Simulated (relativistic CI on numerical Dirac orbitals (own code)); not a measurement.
Radial Dirac CI calculation of Sg LXXXV.

Command:

```sh
python run_levels.py task.json out
```

Input:

```
atom Sg  Z=106  charge=84  electrons=22
nucleus A=269  rms_radius_fm=5.9666
hamiltonian dirac-coulomb  breit=off  qed=on  c_scale=1
orbitals kli  potential=per-configuration
slater_scale 1
correlation none
mixing on
grid step=0.0125 r_max=2
scf mixing=0.4 start=green max_iterations=150 tolerance=1e-05 node_fill=0.05
configurations
  [Ar] 3d4
  [Ne] 3s2 3p5 3d5
  [Ne] 3s 3p6 3d5
  [Ne] 3p6 3d6
  [Ar] 3d3 4s
end
```

Output:

```
SCF 1: [Ar] 3d4
 iter      energy (Ha)   residual   last orbital (Ha)
    1    -31857.066170   7.54e+00   -573.45143
    2    -31940.982057   4.44e+00   -515.30035
    3    -31984.457043   1.21e-01   -438.80091
    4    -31984.503333   4.09e-02   -439.55359
    5    -31984.509736   7.14e-05   -438.97523
    6    -31984.509733   1.38e-05   -438.97643
    7    -31984.509733   7.76e-07   -438.97656
SCF 2: [Ne] 3s2 3p5 3d5
 iter      energy (Ha)   residual   last orbital (Ha)
    1    -31801.991977   7.55e+00   -573.45143
    2    -31886.936526   4.45e+00   -515.01410
    3    -31930.902176   1.23e-01   -438.23425
    4    -31930.952742   4.22e-02   -439.01064
    5    -31930.959368   1.64e-04   -438.40553
    6    -31930.959359   1.97e-05   -438.40786
    7    -31930.959358   2.01e-07   -438.40805
SCF 3: [Ne] 3s 3p6 3d5
 iter      energy (Ha)   residual   last orbital (Ha)
    1    -31733.987356   7.55e+00   -573.45143
    2    -31819.875752   4.44e+00   -515.05871
    3    -31864.236981   1.25e-01   -438.38760
    4    -31864.293402   4.29e-02   -439.20665
    5    -31864.299759   8.04e-05   -438.59198
    6    -31864.299757   3.10e-05   -438.59213
    7    -31864.299757   6.78e-07   -438.59198
SCF 4: [Ne] 3p6 3d6
 iter      energy (Ha)   residual   last orbital (Ha)
    1    -31610.161215   7.57e+00   -573.45143
    2    -31698.110435   4.45e+00   -514.81788
    3    -31743.379007   1.30e-01   -437.97609
    4    -31743.448257   4.34e-02   -438.85746
    5    -31743.453961   3.90e-04   -438.20538
    6    -31743.453950   1.02e-04   -438.21085
    7    -31743.453944   2.72e-06   -438.21142
SCF 5: [Ar] 3d3 4s
 iter      energy (Ha)   residual   last orbital (Ha)
    1    -31709.410584   7.47e+00   -357.08275
    2    -31788.343771   4.41e+00   -328.07725
    3    -31829.475857   1.10e-01   -290.22191
    4    -31829.499999   3.74e-02   -290.05646
    5    -31829.506687   3.11e-04   -289.79934
    6    -31829.506667   1.62e-05   -289.80119
    7    -31829.506668   2.01e-06   -289.80105
orbital energies (Ha): 2s -1471.9080  2p1/2 -1439.9496  2p3/2 -1144.3702  3s -562.7873  3p1/2 -549.4081  3p3/2 -472.0448  3d3/2 -453.8566  3d5/2 -438.9766
configuration averages (Ha): Dirac-Coulomb, Breit, QED
  3s2 3p6 3d4                 -31984.509733    0.000000   45.389111
  3s2 3p5 3d5                 -31930.959358    0.000000   45.229485
  3s 3p6 3d5                  -31864.299757    0.000000   44.648799
  3p6 3d6                     -31743.453944    0.000000   43.908865
  3s2 3p6 3d3 4s              -31829.506668    0.000000   45.671411
levels: no., configuration, term, J, E (cm-1), weight
   1 3s2 3p6 3d4            3P   0                0.0  0.62
   2 3s2 3p6 3d4            5D   1          3092297.6  0.51
   3 3s2 3p6 3d4            1G   4          3262739.2  0.28
   4 3s2 3p6 3d4            1D   2          3317842.8  0.23
   5 3s2 3p6 3d4            3F   3          3355630.8  0.33
   6 3s2 3p6 3d4            5D   2          6285337.5  0.63
   7 3s2 3p6 3d4            5D   0          6294095.0  0.68
   8 3s2 3p6 3d4            3H   4          6350282.1  0.41
   9 3s2 3p6 3d4            5D   3          6373027.7  0.45
  10 3s2 3p6 3d4            3H   5          6424222.6  0.65
  11 3s2 3p6 3d4            1I   6          6472736.2  0.58
  12 3s2 3p6 3d4            3D   1          6493270.8  0.48
  13 3s2 3p6 3d4            3F   3          6516681.7  0.45
  14 3s2 3p6 3d4            3G   4          6545294.4  0.48
lowest total energy -31974.747120 Ha
end: converged
```

Against the reference input this run has: Breit term off, SCF tolerance 1e-05. The reference run ends at -31918.853040 Ha with Breit and QED terms.
